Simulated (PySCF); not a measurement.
These compounds are isomers of formula C4H8O3Si.

A. SMILES C=C(OC)C(=O)O[SiH3]
B. `CC(=O)C(=O)CO[SiH3]`
C. SMILES C1CO[Si@H](C)OC1=O
D. `O=C([SiH2]OC(C)=O)C`
E. `O(C=O)C[SiH]1COC1`

Spectrum 1. ¹³C{¹H} NMR (computed): δ 169.7 (C), 65.2 (CH2), 42.5 (CH2), 1.2 (CH3).

Spectrum 2. ¹³C{¹H} NMR (computed): δ 169.4 (C), 161.1 (C), 99.6 (CH2), 56.6 (CH3).

Spectrum 3. ¹³C{¹H} NMR (computed): δ 241.4 (C), 178.7 (C), 41.8 (CH3), 23.8 (CH3).

Spectrum 4. ¹³C{¹H} NMR (computed): δ 172.1 (CH), 77.5 (CH2), 57.2 (CH2).

Spectrum 5. ¹³C{¹H} NMR (computed): δ 204.3 (C), 199.8 (C), 72.1 (CH2), 27.9 (CH3).

All values are calculated (PySCF): GFN2-xTB structure, GIAO PBE0/pcSseg-1 shieldings. Fast rotation and ring inversion assumed for equivalent nuclei, one computed conformer, gas phase, non-relativistic.

Scale: ¹³C against TMS (reference shieldings calculated alike). Shifts are as computed. Against solution values, carbons near 30 ppm lie about +3 ppm off and those near 130 ppm about +5 ppm. Of 1309 compounds with measured shifts, 239 miss one by over three times the rms of a fit or turn the order of signals round; such compounds aren't used in these exercises.

Match each spectrum to its structure.

## Answers

1–C, 2–A, 3–D, 4–E, 5–B.

- Spectrum 1 (C): 4 ¹³C signals; δC 65.2 is an sp3 CH2 bonded to O; δC 42.5 is an sp3 CH2 α to a carbonyl.
- Spectrum 2 (A): 4 ¹³C signals; δC 161.1 is an alkene carbon bearing oxygen; δC 56.6 is a methyl carbon bonded to O.
- Spectrum 3 (D): 4 ¹³C signals; δC 41.8 is a methyl carbon α to a carbonyl; δC 23.8 is a methyl carbon α to a carbonyl.
- Spectrum 4 (E): 3 ¹³C signals; δC 172.1 is an ester carbonyl carbon; δC 77.5 is an sp3 CH2 bonded to O and Si.
- Spectrum 5 (B): 4 ¹³C signals; δC 204.3 is a ketone carbonyl carbon; δC 199.8 is a ketone carbonyl carbon.

Time and hardware: 5 timed runs behind this (PBE0/pcSseg-1 NMR shielding; inputs of 16 atoms) took 49 to 81 s of wall time each (median 57 s), on one thread of Arm Neoverse N1 or Intel Xeon at 2.5 GHz. The hosts were shared with other jobs.
